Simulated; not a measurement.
One start relaxed at several levels (unnamed code in def2-TZVP; the program runs unrestricted): TiC, multiplicity 3.

```xyz
2

Ti    -0.0125    -0.0005    -1.1776
C      0.0125     0.0005     1.1776
```
Charge 0, spin multiplicity 3.

Bonds are judged by distance (1.2 times the sum of covalent radii, 1.32 for bridging hydrogen, 1.5 where pieces are held stiffly; atoms across a flat four-ring of two O, N, S or halogen bridges, and doubly bridged s-block atoms, are not joined).

The multiplicity alone is fixed; the levels may sit in different spatial states. CCSD(T) was run as well and is left out as doubtful (T1 = 0.136).

| level | first stationary point | lowering from it (kcal/mol) | final structure | point group | C–Ti bonds (Å) | lowest mode (cm⁻¹) | rough cost (core-s, shared machine) |
|---|---|---|---|---|---|---|---|
| PBE | minimum | 0.0 | same bonds | C∞v | 1.672 | 962 | 200 |
| r2SCAN | minimum | 0.0 | same bonds | C∞v | 1.662 | 983 | 500 |
| B3LYP (VWN5) | minimum | 0.0 | same bonds | C∞v | 1.659 | 995 | 200 |
| PBE0 | minimum | 0.0 | same bonds | C∞v | 1.643 | 1029 | 200 |

At the end point <S²> = 2.01.
PBE: At this level the state lies 1.24 kcal/mol above the end found at multiplicity 1, a state with doubts of its own.
r2SCAN, B3LYP (VWN5), PBE0: No other multiplicity that converged ends lower.
